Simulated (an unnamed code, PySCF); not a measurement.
Process, species as SMILES: COB(F)OC [fluoro(dimethoxy)borane] + 5 [H][H] (H2) → B (BH3) + 2 C (CH4) + F (HF) + 2 O (H2O)
Structures are relaxed separately at B3LYP-D3(BJ)/def2-TZVP in the unnamed code, one conformer each, not searched for the lowest. Frequencies are from the unnamed code or PySCF.

Property: energy of full hydrogenation (0 K, with B3LYP-D3(BJ) harmonic zero-point energies), in eV. Valence correlation only, unless marked. Spin-orbit coupling is left out. Non-relativistic. CBS(X,Y): correlation extrapolated as X^-3; Hartree-Fock from the larger set.

| level | program | energy of full hydrogenation (eV) |
|---|---|---|
| PBE/def2-TZVPD | unnamed code | 1.87 |
| wB97M-V/def2-TZVPD | unnamed code | 1.96 |
| wB97X/def2-TZVPD | unnamed code | (withheld) |
| B2GP-PLYP-D4/def2-TZVPD | unnamed code + dftd4 | 2.02 |
| B2PLYP-D4/def2-TZVPD | unnamed code + dftd4 | (withheld) |
| SCS-MP2/cc-pVTZ | unnamed code | 2.05 |
| CCSD/6-31G | unnamed code | 2.57 |
| CCSD(T)/CBS(cc-pVTZ,cc-pVQZ) | unnamed code | (withheld) |

Fill in the missing entries.


- wB97X/def2-TZVPD, energy of full hydrogenation (eV): 1.73
- B2PLYP-D4/def2-TZVPD, energy of full hydrogenation (eV): 2.03
- CCSD(T)/CBS(cc-pVTZ,cc-pVQZ), energy of full hydrogenation (eV): 1.88
